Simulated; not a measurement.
**A barrier at the coupled-cluster level**

Start structure (C2H9AlO, singlet), relaxed at PBE0-D4/def2-TZVP:

```
atom    x (Å)    y (Å)    z (Å)
 Al1   0.3313  -0.2482  -0.2332
  O2   2.0355  -0.3662  -0.2021
  C3  -0.6260  -1.6460   0.7243
  C4  -0.5410   1.1256  -1.3156
  H5   0.7782   1.1239   1.8531
  H6   0.0826   1.3910   1.7640
  H7   2.6023   0.2327  -0.6846
  H8  -0.9979  -2.4100   0.0329
  H9   0.0161  -2.1510   1.4503
 H10  -1.4986  -1.2538   1.2556
 H11   0.0679   2.0273  -1.4265
 H12  -0.7445   0.7515  -2.3253
 H13  -1.5057   1.4232  -0.8931
```

The step: C₂H₇AlO ([CH3][Al]([CH3])[OH]) + H₂ → C₂H₇Al ([CH3][AlH][CH3]) + H₂O (still joined by a long Al–O bond); bonds formed: Al1–H6, O2–H5; bonds broken: H5–H6; bonds weakened to dative contacts: Al1–O2. Basis: def2-TZVPP and def2-QZVPP; cores frozen in the correlated methods. Extrapolation: Hartree–Fock as exp(−7.88 √X), correlation as X^−2.97. Energies below are by CCSD(T) at an estimated basis limit (MP2 extrapolated from triple and quadruple zeta, plus CCSD(T) − MP2 in triple zeta).

Q: What are the electronic barrier and the energy of the step, from the start structure to the end structure? (To be estimated.)

A: By the calculation: Barrier 1.174 eV; step energy 0.564 eV (uphill); reverse barrier, their difference, 0.610 eV. Barrier and step energy count from the start structure, the reverse barrier from the end structure.

The saddle point: One imaginary mode of 1169i cm⁻¹.
| pair | start (Å) | saddle (Å) | end (Å) |
| --- | --- | --- | --- |
| Al1–H6 | 2.60 | 1.78 | 1.61 |
| O2–H5 | 2.83 | 1.21 | 0.96 |
| Al1–O2 | 1.71 | 1.89 | 2.05 |
| H5–H6 | 0.75 | 1.08 | 2.54 |

Zero-point energy (harmonic, PBE0-D4): ZPE is 2.641 eV at the start and 2.699 eV at the saddle, so the barrier goes from 1.174 to 1.231 eV.

T1 diagnostic: at most 0.011.

Labels in which every atom is bracketed show which atoms are joined, not bond orders.

For scale, one of the runs: CCSD(T)/def2-TZVPP, 261 basis functions, launched by `dft run in.yaml --threads 4 --pin off --events-out ev --progress --plain --max-ram 9574MiB`. Hardware: 4 CPU threads of an Arm Neoverse V1, shared host. Wall time 110 s; peak host memory 6.1 GiB.
